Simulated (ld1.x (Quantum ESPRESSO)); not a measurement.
## Configuration tests for Sr (ultrasoft)

* Element: strontium (Sr)
* Generator: ld1.x (Quantum ESPRESSO) 7.5
* Type: ultrasoft
* Functional: PBE
* Relativity: scalar-relativistic
* Frozen core: [Ar] 3d10
* Valence charge: 10
* Reference configuration: 4s2 4p6 4d0 5s2 5p0
* Partial waves: 4s (bound): rcut 2.05, rcutus 2.60 bohr; 5s (bound): rcut 2.05, rcutus 2.60 bohr; 4p (bound): rcut 2.40, rcutus 2.55 bohr; 5p (bound, empty): rcut 2.40, rcutus 2.55 bohr; 4d (bound, empty): rcut 1.90, rcutus 2.50 bohr; 4d channel at 4.15 Ry: rcut 1.90, rcutus 2.50 bohr
* Local potential: all-electron potential smoothed inside 2.45 bohr (lloc = -1)
* Core correction: Bessel-smoothed model core inside 1.80 bohr
* Augmentation charge: PSQ, inside the norm-conserving radii

Energies are relative to the spin-unpolarised reference configuration 4s2 4p6 4d0 5s2 5p0; without spin polarisation the order of configurations can differ from experiment. The frozen-core shift is the all-electron ΔE with the core orbitals held at their reference shape minus the fully relaxed ΔE.

Its overlap operator is not positive definite in a basis up to 400 Ry (lowest eigenvalue s -0.02), so the file is unfit for use: the generalised eigenproblem breaks down once the basis is large enough, and its test numbers describe a broken file.

```csv
valence configuration,charge,ΔE all-electron (eV),error AE − PS (meV),frozen-core shift (meV)
4s2 4p6 4d0 5s1 5p0,+1,5.885,-1.8,+0.2
4s2 4p6 4d0 5s0 5p0,+2,16.892,-13,+1.0
4s2 4p6 4d0 5s1.5 5p0,+0.5,2.339,-0.3,+0.1
4s2 4p6 4d1 5s1 5p0,0,2.324,-40,+1.6
4s2 4p6 4d0 5s0 5p2,0,4.707,-38,0.0
4s2 4p6 4d0 5s1 5p1,0,2.299,-8.0,0.0
4s2 4p6 4d1 5s0 5p0,+1,7.649,-74,+2.5
```

The ghost test of this file was not conclusive.

Time and hardware: the calculation behind this needed 2.4 s on one thread (processor not recorded).
